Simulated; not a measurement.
The numbers below are computed, except where a source is named.
Question: All-electron atom: At57+ in [Ar] 3d10 (the NIST ground configuration). Code: a radial shooting solver on a logarithmic mesh with Libxc functionals. Model: Dirac Kohn-Sham, PBE, spin-unpolarised, spherical densities, finite nucleus; Fermi nuclear charge, rms radius 5.5391 fm.

Spin-orbit splittings of the eigenvalues, e(l+1/2) - e(l-1/2), with zeta = 2 splitting/(2l+1) and mean radii in bohr:

| shell | occ. | splitting (eV) | zeta (eV) | <r> j=l-1/2 | <r> j=l+1/2 |
|---|---|---|---|---|---|
| 2p | 6 | 2616 | 1744 | 0.05181 | 0.06104 |
| 3p | 6 | ? | ? | 0.1523 | 0.1678 |
| 3d | 10 | 132.9 | 53.17 | 0.1448 | 0.1495 |

Estimate the 3p splitting.

Answer: 619.4 eV (zeta = 412.9 eV).

The run behind this took 0.06 s (wall time) on one thread (processor not recorded).
